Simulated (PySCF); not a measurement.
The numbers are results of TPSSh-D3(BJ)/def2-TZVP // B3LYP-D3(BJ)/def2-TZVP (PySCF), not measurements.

```python
import json, numpy as np
from pyscf import gto, dft
from fastk import lowrank_exchange
atoms = """
C      0.722820    -0.949962     0.101315
C     -0.672516    -0.833082    -0.056783
C     -1.009495     0.486793    -0.188390
S      0.364340     1.521034    -0.115842
C      1.452588     0.178861     0.097977
H     -1.377486    -1.649871    -0.073286
H     -1.992387     0.908064    -0.324317
H      2.512134     0.338162     0.200151
"""
def scf(charge, spin, dm0=None):
    mol = gto.M(atom=atoms, basis='def2-tzvp', ecp={}, charge=charge, spin=spin, verbose=4, max_memory=5040)
    mf = dft.KS(mol, xc='tpssh').density_fit(auxbasis="def2-universal-jkfit")
    mf.disp = 'd3bj'
    mf.grids.level = 3
    mf.conv_tol = 1e-8
    mf.max_cycle = 60
    mf.kernel(dm0)
    if not mf.converged:
        mf = mf.newton().run(mf.mo_coeff, mf.mo_occ).undo_soscf()
    return mf
mf = scf(0, 1)
lowrank_exchange(mf)  # same exchange matrices as the stock routine, built faster for response steps
mo, _, stable, _ = mf.stability(return_status=True)
if not stable:
    mf.kernel(mf.make_rdm1(mo, mf.mo_occ))
e, occ = np.ravel(mf.mo_energy), np.ravel(mf.mo_occ)
ev = 27.211386245988
occupied, empty = np.sort(e[occ > 0]) * ev, np.sort(e[occ == 0]) * ev
print("highest occupied levels (eV):", np.round(occupied[-6:], 3))
print("lowest empty levels (eV):", np.round(empty[:6], 3))
res = dict(converged=bool(mf.converged), energy=mf.e_tot, dispersion=float(mf.get_dispersion()) if mf.do_disp() else 0.0, nlc=bool(mf.do_nlc()), nao=mf.mol.nao, cycles=mf.cycles,
           occupied=occupied[-8:].tolist(), empty=empty[:8].tolist(), dipole=mf.dip_moment().tolist(), s2=float(mf.spin_square()[0]),
           mulliken=mf.mulliken_pop(verbose=3)[1].tolist(), meta_lowdin=mf.mulliken_meta(verbose=3)[1].tolist())
res["spin_pop"] = mf.mulliken_spin_pop(verbose=3)[1].tolist()
json.dump(res, open("result.json", "w"))
```

Output (fastk is a local helper that only speeds up exchange builds; the second block of atomic charges is the meta-Löwdin one):

```
nuclear repulsion = 193.31588332674
number of shells = 69
number of NR pGTOs = 271
number of NR cGTOs = 179
basis = def2-tzvp
ecp = {}

******** <class 'pyscf.df.df_jk.DFUKS'> ********
method = DFUKS
initial guess = minao
damping factor = 0
level_shift factor = 0
DIIS = <class 'pyscf.scf.diis.CDIIS'>
diis_start_cycle = 1
diis_space = 8
diis_damp = 0
SCF conv_tol = 1e-08
SCF conv_tol_grad = None
SCF max_cycles = 60
direct_scf = False
number electrons alpha = 22  beta = 21
XC library pyscf.dft.libxc version 7.1.2
    S. Lehtola, C. Steigemann, M. J. T. Oliveira, and M. A. L. Marques,  SoftwareX 7, 1–5 (2018)
XC functionals = tpssh
    V. N. Staroverov, G. E. Scuseria, J. Tao, and J. P. Perdew,  J. Chem. Phys. 119, 12129 (2003)
radial grids:
    Treutler-Ahlrichs [JCP 102, 346 (1995); DOI:10.1063/1.469408] (M4) radial grids

becke partition: Becke, JCP 88, 2547 (1988); DOI:10.1063/1.454033
grids dens level: 3
symmetrized grids: False
small_rho_cutoff = 0
tot grids = 104776
******** <class 'pyscf.df.df.DF'> ********
auxbasis = def2-universal-jkfit
Calc dispersion correction with DFTD3.
Parameters: xc=tpssh, version=d3bj, atm=False
init E= -553.186992772499
  alpha nocc = 22  HOMO = -0.233157118014692  LUMO = -0.0932868469089279
  beta  nocc = 21  HOMO = -0.280455864063094  LUMO = -0.233157118014695

WARN: HOMO -0.233157118014692 >= LUMO -0.233157118014695

cycle= 1 E= -552.392449616972  delta_E= 0.795  |g|= 0.26  |ddm|= 1.77
  alpha nocc = 22  HOMO = -0.183707495112846  LUMO = 0.00639232470838635
  beta  nocc = 21  HOMO = -0.180624475766628  LUMO = -0.0799573747604718
  HOMO = -0.180624475767  LUMO = -0.0799573747605  gap/eV = 2.73929
cycle= 2 E= -552.340066429397  delta_E= 0.0524  |g|= 0.397  |ddm|= 0.508
  alpha nocc = 22  HOMO = -0.237771205363382  LUMO = -0.0301535327825597
  beta  nocc = 21  HOMO = -0.233155033488927  LUMO = -0.126526042070541
  HOMO = -0.233155033489  LUMO = -0.126526042071  gap/eV = 2.90152
cycle= 3 E= -552.425259126015  delta_E= -0.0852  |g|= 0.0839  |ddm|= 0.397
  alpha nocc = 22  HOMO = -0.243108371726987  LUMO = -0.0378814712683635
  beta  nocc = 21  HOMO = -0.239378904191332  LUMO = -0.116908024636892
  HOMO = -0.239378904191  LUMO = -0.116908024637  gap/eV = 3.33260
cycle= 4 E= -552.428818809828  delta_E= -0.00356  |g|= 0.0461  |ddm|= 0.108
  alpha nocc = 22  HOMO = -0.239095876492176  LUMO = -0.0350902775526478
  beta  nocc = 21  HOMO = -0.235909169382679  LUMO = -0.117214401696053
  HOMO = -0.235909169383  LUMO = -0.117214401696  gap/eV = 3.22985
cycle= 5 E= -552.429973870133  delta_E= -0.00116  |g|= 0.011  |ddm|= 0.0382
  alpha nocc = 22  HOMO = -0.238636632170906  LUMO = -0.0342632872809823
  beta  nocc = 21  HOMO = -0.235525884318891  LUMO = -0.114567894939835
  HOMO = -0.235525884319  LUMO = -0.11456789494  gap/eV = 3.29143
cycle= 6 E= -552.430050009293  delta_E= -7.61e-05  |g|= 0.0043  |ddm|= 0.0136
  alpha nocc = 22  HOMO = -0.238553229490536  LUMO = -0.0344250507968873
  beta  nocc = 21  HOMO = -0.235491944016181  LUMO = -0.114289435726729
  HOMO = -0.235491944016  LUMO = -0.114289435727  gap/eV = 3.29809
cycle= 7 E= -552.430065285635  delta_E= -1.53e-05  |g|= 0.00211  |ddm|= 0.00531
  alpha nocc = 22  HOMO = -0.238458678488082  LUMO = -0.03436425654494
  beta  nocc = 21  HOMO = -0.235569157210071  LUMO = -0.114245366251346
  HOMO = -0.23556915721  LUMO = -0.114245366251  gap/eV = 3.30139
cycle= 8 E= -552.430070682699  delta_E= -5.4e-06  |g|= 0.00184  |ddm|= 0.00402
  alpha nocc = 22  HOMO = -0.238412418228239  LUMO = -0.0343963017421629
  beta  nocc = 21  HOMO = -0.235514992422787  LUMO = -0.11403696940528
  HOMO = -0.235514992423  LUMO = -0.114036969405  gap/eV = 3.30559
cycle= 9 E= -552.430074026132  delta_E= -3.34e-06  |g|= 0.000881  |ddm|= 0.00269
  alpha nocc = 22  HOMO = -0.238361548059921  LUMO = -0.0343876710609408
  beta  nocc = 21  HOMO = -0.235497121720326  LUMO = -0.11397988046129
  HOMO = -0.23549712172  LUMO = -0.113979880461  gap/eV = 3.30665
cycle= 10 E= -552.430075306028  delta_E= -1.28e-06  |g|= 0.000452  |ddm|= 0.00204
  alpha nocc = 22  HOMO = -0.238357116329491  LUMO = -0.034382734836921
  beta  nocc = 21  HOMO = -0.235518907477815  LUMO = -0.114018226099063
  HOMO = -0.235518907478  LUMO = -0.114018226099  gap/eV = 3.30620
cycle= 11 E= -552.430075552449  delta_E= -2.46e-07  |g|= 0.000231  |ddm|= 0.000866
  alpha nocc = 22  HOMO = -0.238380570236766  LUMO = -0.0343915597789639
  beta  nocc = 21  HOMO = -0.235529611072426  LUMO = -0.114021813690549
  HOMO = -0.235529611072  LUMO = -0.114021813691  gap/eV = 3.30640
cycle= 12 E= -552.430075595749  delta_E= -4.33e-08  |g|= 0.000172  |ddm|= 0.000396
  alpha nocc = 22  HOMO = -0.238363998063585  LUMO = -0.0343757954454134
  beta  nocc = 21  HOMO = -0.235510496536817  LUMO = -0.114007782938202
  HOMO = -0.235510496537  LUMO = -0.114007782938  gap/eV = 3.30626
cycle= 13 E= -552.430075621928  delta_E= -2.62e-08  |g|= 5.2e-05  |ddm|= 0.000252
  alpha nocc = 22  HOMO = -0.238367137582251  LUMO = -0.034374215259696
  beta  nocc = 21  HOMO = -0.235509614676273  LUMO = -0.114017514558576
  HOMO = -0.235509614676  LUMO = -0.114017514559  gap/eV = 3.30597
cycle= 14 E= -552.430075624991  delta_E= -3.06e-09  |g|= 3.48e-05  |ddm|= 0.000105
  alpha nocc = 22  HOMO = -0.238374512779686  LUMO = -0.0343769922636454
  beta  nocc = 21  HOMO = -0.235514135758049  LUMO = -0.114010353122918
  HOMO = -0.235514135758  LUMO = -0.114010353123  gap/eV = 3.30629
Extra cycle  E= -552.430075623883  delta_E= 1.11e-09  |g|= 6.21e-05  |ddm|= 6.66e-05
converged SCF energy = -552.430075623883  <S^2> = 0.76009717  2S+1 = 2.0100718
uhf_internal: lowest eigs of H = [0.14700879 0.18092003 0.20196724]
<class 'pyscf.df.df_jk.DFUKS'> wavefunction is stable in the internal stability analysis
highest occupied levels (eV): [-9.309 -6.872 -6.846 -6.717 -6.487 -6.409]
lowest empty levels (eV): [-3.102 -0.989 -0.935  0.387  0.557  0.918]
Calc dispersion correction with DFTD3.
Parameters: xc=tpssh, version=d3bj, atm=False
Dipole moment(X, Y, Z, Debye): -0.51386,  0.23431, -0.07199
 ** Mulliken atomic charges   ( Nelec_alpha | Nelec_beta ) **
charge of  0C =     -0.03170  (     3.48206      2.54964 )
charge of  1C =     -0.16259  (     3.07003      3.09256 )
charge of  2C =     -0.13565  (     3.09336      3.04229 )
charge of  3S =      0.06653  (     8.01480      7.91867 )
charge of  4C =     -0.17352  (     3.04511      3.12841 )
charge of  5H =      0.13325  (     0.43613      0.43063 )
charge of  6H =      0.14778  (     0.43022      0.42200 )
charge of  7H =      0.15590  (     0.42830      0.41580 )
 ** Mulliken pop alpha/beta on meta-lowdin orthogonal AOs **
 ** Mulliken atomic charges   ( Nelec_alpha | Nelec_beta ) **
charge of  0C =     -0.03114  (     3.49578      2.53537 )
charge of  1C =     -0.15596  (     3.06314      3.09282 )
charge of  2C =     -0.25761  (     3.15356      3.10404 )
charge of  3S =      0.29783  (     7.89636      7.80581 )
charge of  4C =     -0.28544  (     3.09680      3.18864 )
charge of  5H =      0.13794  (     0.43332      0.42874 )
charge of  6H =      0.14274  (     0.43102      0.42624 )
charge of  7H =      0.15164  (     0.43001      0.41835 )
 ** Mulliken Spin Density (per atom)  **
spin density of  0 C =      0.93243
spin density of  1 C =     -0.02253
spin density of  2 C =      0.05106
spin density of  3 S =      0.09612
spin density of  4 C =     -0.08329
spin density of  5 H =      0.00550
spin density of  6 H =      0.00821
spin density of  7 H =      0.01250
```

Cost: about 9 core-minutes (a rough figure).
